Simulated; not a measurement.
`[SiH3]CC=S` + `C[SiH](N)S` → `C[SiH](S)N[SiH3]` + `CC=S`  (ligand exchange at the Si–C bond)

Computed with an electronic-structure code on PBE0-D4/def2-TZVP structures; ΔE is electronic, products minus reactants. CBS: MP2 limit from def2 TZ/QZ plus the TZ coupled-cluster correction, frozen cores. DFT in def2-TZVPP. Each species was taken in one conformer, which may not be the lowest.

| level | ΔE (kJ/mol) | difference from CCSD(T)/CBS |
| --- | --- | --- |
| PBE0-D4 | -51.0 | 6.0 |
| ωB97X-V | -56.5 | 0.5 |
| ωB97M-V | -56.0 | 1.0 |
| PBE | -45.1 | 11.9 |
| r2SCAN | -51.5 | 5.5 |
| PBE0 | -49.0 | 8.0 |
| HF/def2-TZVPP | -65.7 | -8.7 |
| SCS-MP2/def2-TZVPP | -59.8 | -2.8 |
| MP2/def2-QZVPP | -56.5 | 0.5 |
| SCS-MP2/def2-QZVPP | -59.6 | -2.6 |
| CCSD(T)/CBS | -57.0 | 0 |

Largest T1 diagnostic among the species: 0.016.

In def2-TZVPP, CCSD(T) changes the Hartree–Fock value by +7.9 kJ/mol (the triples alone add +1.3 kJ/mol) and MP2 changes it by +9.0 kJ/mol. The D4 term adds −3.1 kJ/mol with B3LYP and −2.0 kJ/mol with PBE0; it sums over pairs of atoms, weighted by their polarisabilities, and B3LYP, whose exchange is more repulsive, gets the larger term.

B3LYP here is the variant with VWN-RPA as its local correlation; programs differ in this.

CCSD(T)/CBS has its own doubt, a few kJ/mol and more with outer-core shells, so smaller differences from it don't rank the levels.

Wall-clock times of runs on species here (7 to 14 atoms): PBE0-D4/def2-TZVPP single point (4 runs), 1 to 4.8 s each on 2 to 4 threads, plus one NVIDIA H100 GPU for one of the runs; PBE0-D4/def2-TZVP vibrational analysis (2 runs), 28 s to 3.3 min each on 2 to 4 threads. They ran on various AMD EPYC and Arm Neoverse processors. The hosts and some GPUs were shared, and the program was a development build.
